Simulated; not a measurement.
Ideal-gas functions of FH₃SiTe (`F[SiH2][TeH]`) at 800 K and 1 bar, from a frequency run at PBE0-D4/def2-TZVP.

Molar mass 177.71 g/mol, point group C1 (symmetry number 1), electronic degeneracy 1, moments of inertia 28.381, 290.687, 307.753 u Å². Harmonic wavenumbers (cm⁻¹, unscaled): 164, 184, 348, 430, 629, 754, 858, 886, 930, 2156, 2246, 2264.

Use S(trans) = R[1.5 ln M + 2.5 ln T − 1.1517]; rotational temperatures θ = 24.2544 K / I; S(rot) = R[ln(√π/σ · √(T³/θAθBθC)) + 1.5]; for each mode x = 1.438777 ν̃/T, S = R[x/(eˣ − 1) − ln(1 − e⁻ˣ)] and H = RT x/(eˣ − 1); 1 cm⁻¹ = 0.0119627 kJ/mol; R = 8.31446 J/(mol·K).

Task: By hand: the entropy, in J/(mol·K).

Result: Translation 194.0. Rotation: θ = 0.8546, 0.0834, 0.0788 K, giving 122.1. Vibration, mode by mode: 18.50, 17.55, 12.35, 10.66, 7.72, 6.39, 5.49, 5.27, 4.94, 0.86, 0.75, 0.73, in all 91.2. Electronic 0.0. Sum 407.3 J/(mol·K).

Task: By hand: H − E and G − E in kJ/mol, counted from the electronic energy.

Result: Zero-point energy ½ × 11849 × 0.0119627 = 70.9; thermal vibration 36.8; translation, rotation and pV give 4 RT = 26.6. H − E = 134.3 kJ/mol, and G − E = 134.3 − 800 × 407.3/1000 = -191.5 kJ/mol.

Vibration gives 22 % of the entropy. The sum counts one conformer and one mirror image; others add a mixing term.

Wall-clock times of runs on this molecule (6 atoms): PBE0-D4/def2-TZVP relaxation, 13 s; PBE0-D4/def2-TZVP vibrational analysis, 55 s. They ran on 2 threads of Arm Neoverse V2. The hosts were shared, and the program was a development build.
